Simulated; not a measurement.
The input (input.yaml):

```yaml
crystal:
  periodic: [false, false, false]
  atoms:
    - { symbol: B, position_ang: [0.0, 0.0, 0.0] }
    - { symbol: H, position_ang: [0.0, 0.0, 1.54] }
    - { symbol: Cl, position_ang: [1.6108, 0.0, -0.93] }
    - { symbol: Cl, position_ang: [-1.6108, 0.0, -0.93] }
    - { symbol: Cl, position_ang: [0.0903, -2.0478, 0.6811] }
    - { symbol: H, position_ang: [0.0386, -0.8759, 1.6586] }
basis:
  gaussian: { orbitals: def2-SVP }
hamiltonian:
  xc: { name: BHLYP }
relax:
  f_tol: 0.15
  max_steps: 25
  restrain:
    - { distance: [0, 4], at: 1.86, k: 30.0 }
    - { distance: [5, 1], at: 0.66, k: 30.0 }
    - { distance: [0, 1], at: 2.39, k: 30.0 }
    - { distance: [5, 4], at: 2.57, k: 30.0 }
```

Launched with:

```bash
$ dft run input.yaml --threads 1 --pin off --max-ram 2048MiB --backend cpu --events-out ev --progress --plain --runs-dir out
```

Hardware: 1 thread of Arm Neoverse V2 (shared host).

Question: Roughly how long does this run take, and how much memory?

Answer: 16 s, with a peak of 0.15 GiB, for 6 ionic steps.
